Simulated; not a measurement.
Program: an electronic-structure code. Geometries: PBE0-D4/def2-TZVP. ΔE: electronic, gas phase. CCSD(T)/CBS is the MP2 limit (def2-TZVPP, def2-QZVPP) plus CCSD(T) − MP2 in def2-TZVPP, frozen cores. Functionals use def2-TZVPP. Elements past krypton have def2 core potentials. For Ta outer-core shells are correlated without core-valence functions, which leaves a few kJ/mol of doubt a bond. One conformer a species, not always the lowest.

`C[O][Ta]([OH])([OH])([F])[F]` + `CC=C(C)C` → `CC(C)=C(C)C` + `[OH][Ta]([OH])([OH])([F])[F]`  (formal exchange of groups at a C–O bond)

`C[O][Ta]([OH])([OH])([F])[F]`:

Cartesian coordinates in Å:
```
C -0.782 -1.541 1.440
O -0.086 -0.674 0.607
Ta 0.654 0.565 -0.562
O -0.318 -0.160 -2.036
O -0.087 2.023 0.422
F 2.429 0.033 -0.256
F 1.312 1.883 -1.795
H -1.471 -2.150 0.848
H -1.354 -0.968 2.176
H -0.082 -2.198 1.963
H -0.246 0.276 -2.890
H 0.032 2.913 0.080
```

`CC=C(C)C`:

```xyz
15

C     0.231    0.786   -1.943
C    -0.112   -0.302   -0.983
C    -0.082   -0.266    0.350
C    -0.463   -1.467    1.158
C     0.317    0.925    1.163
H     1.046    0.477   -2.606
H    -0.623    1.017   -2.589
H     0.534    1.710   -1.452
H    -0.423   -1.239   -1.442
H     0.365   -1.786    1.801
H    -1.303   -1.241    1.824
H    -0.747   -2.308    0.524
H    -0.499    1.225    1.829
H     1.168    0.680    1.808
H     0.592    1.789    0.558
```

`CC(C)=C(C)C`:

```xyz
18

C     1.769   -0.680   -0.382
C     0.636    0.190    0.084
C     0.970    1.495    0.748
C    -0.636   -0.189   -0.086
C    -1.768    0.680    0.382
C    -0.970   -1.495   -0.748
H     2.737   -0.222   -0.181
H     1.714   -0.876   -1.459
H     1.758   -1.659    0.110
H     0.563    1.550    1.764
H     0.549    2.347    0.203
H     2.047    1.648    0.816
H    -1.725    0.857    1.462
H    -1.746    1.667   -0.093
H    -2.738    0.231    0.162
H    -2.047   -1.644   -0.825
H    -0.558   -2.347   -0.196
H    -0.555   -1.555   -1.761
```

`[OH][Ta]([OH])([OH])([F])[F]`:

```xyz
9

O     0.747    0.650   -1.475
Ta   -0.074    0.226    0.189
O     1.531   -0.395    0.913
O    -0.919   -1.467    0.403
F    -0.310    1.560    1.485
F    -1.717    0.810   -0.609
H     0.204    0.979   -2.196
H     2.352   -0.777    1.209
H    -1.816   -1.587    0.081
```

```csv
level,ΔE (kJ/mol)
ωB97M-V,-26.0
CCSD(T)/def2-TZVPP,-19.9
MP2/def2-QZVPP,-28.2
CCSD/CBS(def2),-22.7
```

What does CCSD(T)/CBS give? (Best estimate.)

Computed: -24.3 kJ/mol. The listed levels differ from it by -1.7, 4.4, -3.9, 1.6 kJ/mol.

Largest T1 diagnostic among the species: 0.018.

In def2-TZVPP, CCSD(T) changes the Hartree–Fock value by −20.0 kJ/mol (the triples alone add −1.6 kJ/mol) and MP2 changes it by −26.0 kJ/mol. The D4 term adds −7.2 kJ/mol with B3LYP and −3.8 kJ/mol with PBE0; it sums over pairs of atoms, weighted by their polarisabilities, and B3LYP, whose exchange is more repulsive, gets the larger term.

B3LYP here is the variant with VWN-RPA as its local correlation; programs differ in this.

CCSD(T)/CBS has its own doubt, a few kJ/mol and more with outer-core shells, so smaller differences from it don't rank the levels.

Wall times of runs on species here (9 to 18 atoms): PBE0-D4/def2-TZVPP single point (4 runs), 2.2 to 6 s each on 2 to 4 threads, plus one NVIDIA H100 GPU for 2 of the runs; MP2/def2-QZVPP single point (4 runs), 3.5 to 45 s each on 2 to 4 threads, plus one NVIDIA H100 GPU for 3 of the runs; B97M-V/def2-TZVPP single point (2 runs), 3.9 to 10 s each on 2 to 4 threads, plus one NVIDIA H100 GPU for one of the runs; CCSD(T)/def2-TZVPP single point (4 runs), 7.5 s to 13 min each on 2 to 4 threads, plus one NVIDIA H100 GPU for 3 of the runs; PBE0-D4/def2-TZVP relaxation (4 runs), 8 to 21 s each on 2 to 4 threads, plus one NVIDIA H100 GPU for 3 of the runs; PBE0-D4/def2-TZVP vibrational analysis, 3.7 min on 4 threads. They ran on AMD EPYC 7R13 or Arm Neoverse V1. The hosts and some GPUs were shared, so the times are rough. The program was a development build.
